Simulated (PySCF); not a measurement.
Species: CH5Cl2Ga2N.
Atom-mapped SMILES: `[CH2:1]=[N:2][GaH-:3]1[Cl+:4][GaH2-:5][Cl+:6]1` (hydrogens: H7, H8 on C1; H9 on Ga3; H10, H11 on Ga5)

Torsions of this conformer, `[CH2:1]=[N:2][GaH-:3]1[Cl+:4][GaH2-:5][Cl+:6]1`: C1–N2–Ga3–Cl4 -132°.

The closed-shell ground state was solved at several levels (PySCF, density fitting, gas phase). Geometry: GFN2-xTB, one conformer, isolated molecule. Relativistic effects, spin–orbit coupling among them, are left out although an element past zinc is present.

```csv
level,basis functions,HOMO (eV),LUMO (eV),gap (eV),dipole (D)
PBE0/def2-SVPD,210,-6.58,-1.32,5.26,1.79
PBE0/pcSseg-1,189,-6.59,-1.28,5.31,1.98
```

Q: What might CAM-B3LYP/def2-SVPD (210 basis functions) give for the same quantities?

A: HOMO -7.96 eV, LUMO -0.28 eV, gap 7.68 eV, dipole 1.85 D.

Q: Over all these levels, which gives the widest orbital gap and which the narrowest?

A: CAM-B3LYP/def2-SVPD (range-separated hybrid) has the widest, 7.68 eV, and PBE0/def2-SVPD (global hybrid, 25 % exact exchange) the narrowest, 5.26 eV. The two share the basis. From the narrowest to the widest the HOMO moves by -1.38 eV and the LUMO by +1.04 eV.

Q: How far do the dipole and the HOMO energy spread over the levels?

A: The dipole runs from 1.79 to 1.98 D (mean 1.88 D) and the HOMO from -7.96 to -6.58 eV.

Wall times with 11 atoms in the input: PBE0/pcSseg-1 NMR shielding, 50 s on one thread of Arm Neoverse N1; TDDFT PBE0/def2-SVPD, 57 s on one thread of Arm Neoverse N1; TDDFT CAM-B3LYP/def2-SVPD, 73 s on one thread of Arm Neoverse V1. This isn't a like-for-like benchmark. The hosts were shared with other jobs.
